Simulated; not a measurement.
Values are calculated unless marked as measured or tabulated.
Q: The protactinium ion Pa40+, configuration [Kr] 4d10 5s2 5p3 (not the ground configuration). Level of theory: Dirac Kohn-Sham, BLYP, spin-unpolarised, spherical densities, finite nucleus; open shells fill j = l - 1/2 first; Fermi nuclear charge, rms radius 5.6995 fm (a radial shooting solver on a logarithmic mesh with Libxc functionals).

Spin-orbit splittings of the eigenvalues, e(l+1/2) - e(l-1/2), with zeta = 2 splitting/(2l+1) and mean radii in bohr:

shell  occ.  splitting (eV)  zeta (eV)  <r> j=l-1/2  <r> j=l+1/2
2p        6            3622       2414      0.04662      0.05672
3p        6           842.6      561.8       0.1399       0.1575
3d       10           171.9      68.77       0.1360       0.1412
4p        6           256.5      171.0       0.3044       0.3331
4d       10           51.17      20.47       0.3223       0.3303
5p        3               ?          ?       0.5585       0.5985

Estimate the 5p splitting.

A: 97.89 eV (zeta = 65.26 eV).

Cost: the run behind this took 0.11 s on one thread (processor not recorded).
